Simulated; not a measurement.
Species: the seaborgium ion Sg+. Configuration: [Rn] 5f14 6d3 7s2 (the NIST ground configuration). Method: scalar-relativistic Kohn-Sham, r2SCAN, spin-polarised, spherical densities, finite nucleus; open shells are filled with parallel spins first (spin-orbit coupling, left out, can overturn this in heavy ions); meta-GGA in the generalised Kohn-Sham scheme; Fermi nuclear charge, rms radius 5.97 fm (estimated from 0.836 A^(1/3) + 0.57 fm); computed with a radial shooting solver on a logarithmic mesh with Libxc functionals.

Local quantities along the radius. ELF = 1/(1 + alpha^2) is the electron localisation function; alpha = (tau - tau_W)/tau_unif compares the Pauli kinetic energy density with that of the uniform gas (summed over spins); r v_xc is r times the local exchange-correlation potential of spin up (hartree bohr, multiplicative part alone); 4 pi r^2 rho is in e/bohr. tau is taken from the large components.

r (bohr),ELF,alpha,r v_xc,4 pi r^2 rho
0.001216,1.000,0.02180,-0.2465,59.69
0.001416,0.999,0.02482,-0.2678,69.44
0.001661,0.999,0.02884,-0.2923,80.75
0.001934,0.999,0.03378,-0.3177,92.36
0.002269,0.998,0.04063,-0.3465,105.2
0.002663,0.998,0.04992,-0.3774,118.4
0.0031,0.996,0.06208,-0.4084,130.5
0.003638,0.994,0.08019,-0.4429,142.2
0.004235,0.989,0.1051,-0.4774,151.6
0.00497,0.980,0.1444,-0.5159,158.6
0.005833,0.960,0.2050,-0.5567,162.1
0.00679,0.920,0.2945,-0.5954,161.6
0.007968,0.837,0.4410,-0.6228,157.4
0.009276,0.703,0.6495,-0.6085,150.9
0.01089,0.529,0.9442,-0.5548,143.6
0.01277,0.390,1.250,-0.5538,138.7
0.01487,0.336,1.407,-0.6247,139.5
0.01745,0.366,1.316,-0.6892,148.4
0.02032,0.470,1.062,-0.7589,164.6
0.02384,0.612,0.7969,-0.8904,186.6
0.02798,0.717,0.6289,-0.9847,207.1
0.03257,0.752,0.5740,-1.044,217.6
0.03822,0.713,0.6339,-1.079,214.1
0.0445,0.592,0.8309,-1.063,198.7
0.05222,0.422,1.171,-1.017,179.8
0.06128,0.347,1.371,-0.9683,172.4
0.07134,0.423,1.168,-1.163,182.8
0.08372,0.590,0.8332,-1.389,204.3
0.09825,0.693,0.6657,-1.523,215.7
0.1144,0.665,0.7095,-1.524,202.4
0.1342,0.491,1.019,-1.392,169.9
0.1563,0.337,1.404,-1.245,145.6
0.1834,0.398,1.230,-1.471,146.2
0.2152,0.606,0.8066,-1.760,161.8
0.2505,0.707,0.6443,-1.891,161.6
0.294,0.652,0.7298,-1.761,131.8
0.3422,0.443,1.121,-1.492,92.66
0.4016,0.286,1.579,-1.396,66.73
0.4713,0.425,1.163,-1.563,62.34
0.5487,0.615,0.7914,-1.780,63.83
0.6439,0.635,0.7575,-1.795,58.20
0.7496,0.557,0.8912,-1.672,46.59
0.8796,0.478,1.045,-1.566,34.23
1.032,0.468,1.067,-1.511,24.82
1.202,0.496,1.008,-1.470,18.03
1.41,0.495,1.010,-1.406,12.24
1.642,0.438,1.133,-1.322,8.017
1.927,0.364,1.321,-1.229,5.033
2.261,0.348,1.370,-1.151,3.250
2.632,0.395,1.237,-1.057,2.180
3.089,0.456,1.093,-0.9228,1.354
3.596,0.435,1.139,-0.7375,0.7570
4.22,0.320,1.457,-0.6285,0.3366
4.952,0.153,2.350,-0.2568,0.1165
5.765,0.045,4.603,-0.2654,0.03250
6.765,0.007,11.93,-0.1632,0.006168
7.875,0.001,37.84,-0.08045,0.0009054

On this mesh the ELF has minima near r = 0.015, 0.061, 0.16, 0.40, 2.3 bohr, which separate the shells, and maxima near 0.033 (0.75), 0.098 (0.69), 0.25 (0.71), 0.64 (0.64), 1.2 (0.50), 3.1 (0.46).

Cost: the run behind this took 0.46 s of wall time on one thread of Intel Xeon Platinum 8488C. The host was shared with other jobs.
